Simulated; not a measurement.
`C=C(C)C(C)(C)C`, relaxed with RKS PBE0-D4/def2-TZVP in the Gaussian-basis code of the program from a PBE-D4/def2-SVP geometry. The force threshold is 0.005 eV/Å; the program also tests the step.

Total charge 0; spin multiplicity 1.

Start:

```xyz
21

C    -0.571    0.160    2.074
C    -0.701   -0.101    0.756
C    -2.015   -0.618    0.219
C     0.444    0.102   -0.255
C     0.016    1.137   -1.321
C     1.728    0.611    0.420
C     0.763   -1.242   -0.951
H    -1.416    0.001    2.763
H     0.361    0.536    2.519
H    -2.432    0.047   -0.567
H    -1.907   -1.621   -0.247
H    -2.769   -0.702    1.025
H    -0.870    0.802   -1.897
H    -0.228    2.112   -0.852
H     0.839    1.304   -2.047
H     2.528    0.743   -0.337
H     2.102   -0.102    1.183
H     1.570    1.592    0.914
H     1.055   -2.014   -0.209
H    -0.101   -1.630   -1.527
H     1.605   -1.116   -1.662
```

```tsv
step	energy (eV)	largest force (eV/Å)	largest move (Å)
1	-7481.0447	0.535	0.000
2	-7481.1318	0.156	0.033
3	-7481.1385	0.019	0.012
4 (rejected)	-7481.1384	0.020	0.015
5	-7481.1386	0.020	0.008
6	-7481.1386	0.006	0.001
7	-7481.1386	0.002	0.001
```

End:

```xyz
21

C    -0.567    0.162    2.048
C    -0.692   -0.099    0.750
C    -1.997   -0.614    0.218
C     0.439    0.100   -0.250
C     0.015    1.126   -1.308
C     1.714    0.604    0.417
C     0.754   -1.230   -0.943
H    -1.400    0.007    2.725
H     0.350    0.532    2.488
H    -2.411    0.045   -0.550
H    -1.885   -1.601   -0.239
H    -2.732   -0.698    1.019
H    -0.847    0.785   -1.885
H    -0.241    2.082   -0.844
H     0.834    1.298   -2.011
H     2.497    0.730   -0.334
H     2.081   -0.101    1.167
H     1.559    1.571    0.902
H     1.033   -1.994   -0.214
H    -0.096   -1.602   -1.519
H     1.590   -1.101   -1.637
```

Run time 25 s (2 threads of an AMD EPYC 7R13 on a shared host and a share of an NVIDIA H100 80 GB); peak host memory 0.92 GiB.
